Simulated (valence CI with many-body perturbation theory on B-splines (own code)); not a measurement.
# Which ion has this spectrum?

A relativistic CI+MBPT calculation for an atom or ion with 14 electrons gives these levels (eV):

```
J  Parity       E     g
0    even     0.0      
1    even   612.7  1.49
2    even   623.2  1.15
2     odd   817.3  1.50
1     odd   847.4  1.05
2     odd   867.2  0.75
1     odd   920.9  0.89
2     odd  1028.8  1.28
3     odd  1030.7  1.10
1    even  1077.0  0.45
2    even  1085.7  1.11
3    even  1233.0  1.33
2    even  1244.3  1.30
2    even  1249.4  1.04
```

The energies are calculated, and their last digits are not significant.

Which is it?
A. Bi69+
B. Po70+
C. Rn72+
D. Tl67+

A. Bi69+, ground level (3s^2 3p1/2^2) J=0.

The run behind this took 3.3 min of wall time on one thread of Arm Neoverse V1. The host was shared with other jobs.
